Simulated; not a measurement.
mer-MnBr3(py)3 (C₁₅H₁₅Br₃MnN₃). The state is a quintet with charge 0. Geometry r2SCAN-D4/def2-SVP, basis def2-TZVP.

```csv
atom,x (Å),y (Å),z (Å)
Br1,-1.823,-0.872,-1.735
Br2,1.411,-1.107,1.975
Br3,-0.716,-3.424,0.411
C4,0.283,1.843,0.944
C5,0.552,3.205,0.823
C6,0.782,3.737,-0.447
C7,0.722,2.885,-1.551
C8,0.424,1.538,-1.348
C9,-2.812,0.506,1.289
C10,-3.881,0.827,2.125
C11,-4.000,0.157,3.345
C12,-3.044,-0.804,3.680
C13,-2.002,-1.056,2.786
C14,2.719,-0.954,-1.235
C15,3.786,-1.280,-2.071
C16,3.572,-2.198,-3.102
C17,2.299,-2.750,-3.255
C18,1.286,-2.361,-2.377
Mn19,-0.226,-1.088,0.132
N20,0.214,1.028,-0.123
N21,-1.889,-0.411,1.614
N22,1.493,-1.478,-1.388
H23,0.135,1.369,1.918
H24,0.587,3.829,1.719
H25,1.005,4.801,-0.575
H26,0.895,3.251,-2.566
H27,0.326,0.838,-2.182
H28,-2.692,0.980,0.309
H29,-4.608,1.582,1.816
H30,-4.830,0.378,4.023
H31,-3.098,-1.358,4.620
H32,-1.225,-1.798,3.000
H33,2.843,-0.264,-0.394
H34,4.767,-0.827,-1.907
H35,4.388,-2.483,-3.773
H36,2.084,-3.477,-4.043
H37,0.270,-2.762,-2.455
```

```json
{"run": "A", "HOMO (eV)": "-6.29", "LUMO (eV)": "-3.50"}
{"run": "B", "HOMO (eV)": "-4.42", "LUMO (eV)": "-3.75"}
{"run": "C", "HOMO (eV)": "-5.02", "LUMO (eV)": "-4.06"}
{"run": "D", "HOMO (eV)": "-5.80", "LUMO (eV)": "-3.93"}
```

Single mean-field runs in def2-TZVP are fitted with def2-universal-jkfit. No other spin state of charge 0 was run.

HOMO and LUMO are taken over both spins.

Question: The runs used PBE, PBE0, r2SCAN, r2SCANh. Estimate which is which.

Answer: A PBE0 (25 % exact exchange); B PBE (0 % exact exchange); C r2SCAN (0 % exact exchange); D r2SCANh (10 % exact exchange). Exact exchange lowers occupied and raises empty levels; among semilocal functionals meta-GGAs tend to open the gap a little, and such runs are hard to tell apart. The gap grows from 0.67 eV (PBE) to 2.79 eV (PBE0). At PBE0-D4/def2-TZVP, r2SCAN-D4/def2-TZVP, r2SCANh-D4/def2-TZVP the charge 0 quintet is spin-contaminated (final ⟨S²⟩ up to 6.19, 6.00 for a pure state).

Cost: 4 timed runs behind this (inputs of 37 atoms) needed 8.5 to 14 s of wall time each, on one NVIDIA H100 GPU, with 2 threads of AMD EPYC 7R13. For example: PBE0-D4/def2-TZVP single point, 8.5 s; r2SCANh-D4/def2-TZVP single point, 12 s; r2SCAN-D4/def2-TZVP single point, 14 s. Launch command: `dft run in.yaml --threads 2 --pin off --events-out ev --progress --plain --max-ram 22528MiB --backend cuda --devices 0, --max-vram 18GiB`. This isn't a like-for-like benchmark. The hosts and some GPUs were shared, and the program was a development build.
